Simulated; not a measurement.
A set of 12 reactions (redistribution), with CCSD(T)/CBS values in kJ/mol:

| reaction | ΔE |
| --- | --- |
| `CBNCF` + `CS[SiH2][SiH3]` → `CB[SiH2]SC` + `FCN[SiH3]` | 114.1 |
| `[SiH3]N[SiH2][SeH]` + `C=N[SiH2]Br` → `C=N[SiH2]N[SiH3]` + `[SeH][SiH2]Br` | -0.6 |
| `BC[SiH](C)Cl` + `B[SiH2][SiH2]O` → `B[SiH2][SiH](C)Cl` + `BC[SiH2]O` | 4.5 |
| `O[SiH2]BO[SiH3]` + `C[SiH](N)Cl` → `[SiH3]OBCl` + `C[SiH](N)[SiH2]O` | 0.2 |
| `F[SiH2]O[SiH3]` + `O[SiH2]S[SiH](O)O` → `O[SiH2]O[SiH2]F` + `O[SiH](O)S[SiH3]` | -6.8 |
| `O[SiH](F)S[SiH2]Cl` + `O[SiH](O)/C=[CH]\[GeH3]` → `O[SiH](O)/C=C\[SiH2]Cl` + `O[SiH](F)[S][GeH3]` | -5.4 |
| `[SiH3][O][In]([Cl])[Cl]` + `[SH][SnH2][Cl]` → `[SiH3][O][In]([SH])[Cl]` + `[Cl][SnH2][Cl]` | -11.5 |
| `O[SiH2]CS` + `C[SiH](Cl)[SbH2]` → `C[SiH](Cl)[SiH2]O` + `S[CH2][SbH2]` | 77.6 |
| `CO[SiH2]S[SiH2]F` + `C[O][Sn][CH3]` → `CO[SiH2]S[SiH2]OC` + `[CH3][Sn][F]` | 2.8 |
| `C=CO[Si](F)(F)F` + `C[SiH2][AlH][SnH3]` → `C[SiH2][Si](F)(F)F` + `C=C[O][AlH][SnH3]` | -25.5 |
| `O=C[SiH2]Cl` + `[CH3][Al]1[CH2][S]1` → `C[SiH2]C=O` + `[Cl][Al]1[CH2][S]1` | -52.9 |
| `F[Si](F)(F)[SiH2]Cl` + `CO[SiH](O)F` → `O[SiH](F)[SiH2]Cl` + `CO[Si](F)(F)F` | 2.2 |

Isolated molecules relaxed with PBE0-D4/def2-TZVP; ΔE leaves out vibrations. CCSD(T)/CBS is the MP2 limit (def2-TZVPP, def2-QZVPP) plus CCSD(T) − MP2 in def2-TZVPP, frozen cores. This one scheme is used for every species. Double bonds are as drawn, so ΔE can hold a change between cis and trans. Functionals use def2-TZVPP. def2 core potentials past Kr. For Br, Ge, In, Sb, Se, Sn outer-core shells are correlated without core-valence functions, which leaves a few kJ/mol of doubt a bond. Scalar relativity is left out up to krypton. One conformer a species, not always the lowest. Close contacts that the SMILES don't draw, and that count in the energies: Cl···B 2.25 Å in `B[SiH2][SiH](C)Cl`.

Problem. Give the mean, mean absolute and largest difference (level minus CCSD(T)/CBS, kJ/mol) for: PBE-D4, r2SCAN-D4, PBE0-D4, ωB97X-V, r2SCAN, PBE0, HF/def2-TZVPP, MP2/def2-TZVPP, SCS-MP2/def2-TZVPP, HF/def2-QZVPP, MP2/def2-QZVPP, SCS-MP2/def2-QZVPP, MP2/CBS(def2), CCSD/CBS(def2). (An estimate is asked.)

Solution. The program gave:
| level | mean | mean absolute | largest |
| --- | --- | --- | --- |
| PBE-D4 | -1.9 | 5.2 | -12.8 |
| r2SCAN-D4 | -0.8 | 2.1 | -6.8 |
| PBE0-D4 | -1.1 | 3.1 | -8.1 |
| ωB97X-V | -1.3 | 2.1 | -6.5 |
| r2SCAN | -0.7 | 1.9 | -5.8 |
| PBE0 | -0.8 | 2.9 | 9.2 |
| HF/def2-TZVPP | 2.3 | 8.2 | 37.2 |
| MP2/def2-TZVPP | -0.1 | 1.8 | -5.3 |
| SCS-MP2/def2-TZVPP | -0.1 | 1.4 | -3.0 |
| HF/def2-QZVPP | 2.3 | 8.5 | 37.7 |
| MP2/def2-QZVPP | -0.1 | 1.9 | -5.5 |
| SCS-MP2/def2-QZVPP | 0.0 | 1.5 | -4.3 |
| MP2/CBS(def2) | 0.0 | 2.2 | 5.9 |
| CCSD/CBS(def2) | 0.4 | 1.6 | 6.4 |

The largest T1 diagnostic in the set is 0.017, for `C[O][Sn][CH3]` (customary mark 0.02).

CCSD(T)/CBS is a level of theory with its own doubt, and the functionals carry their triple-zeta basis error, so these figures describe this set and don't rank the functionals.

Wall-clock times of runs on species here (5 to 17 atoms): PBE-D4/def2-TZVPP single point (48 runs), 1.5 to 5.5 s each on 2 to 4 threads, plus one NVIDIA H100 GPU for 7 of the runs; r2SCAN-D4/def2-TZVPP single point (48 runs), 2.1 to 9.5 s each on 2 to 4 threads, plus one NVIDIA H100 GPU for 7 of the runs; wB97X-V/def2-TZVPP single point (48 runs), 2.5 to 15 s each on 2 to 4 threads, plus one NVIDIA H100 GPU for 7 of the runs; MP2/def2-QZVPP single point (46 runs), 3.5 to 41 s each on 2 to 4 threads, plus one NVIDIA H100 GPU for 9 of the runs; PBE0-D4/def2-TZVP relaxation (48 runs), 11 s to 2.8 min each on 2 to 4 threads, plus one NVIDIA H100 GPU for 11 of the runs; PBE0-D4/def2-TZVP vibrational analysis (31 runs), 22 s to 4.8 min each on 2 to 4 threads, plus one NVIDIA H100 GPU for 2 of the runs. They ran on various AMD EPYC, Arm Neoverse and Intel Xeon processors (where recorded). Some hosts and some GPUs were shared with other jobs. The program was a development build.
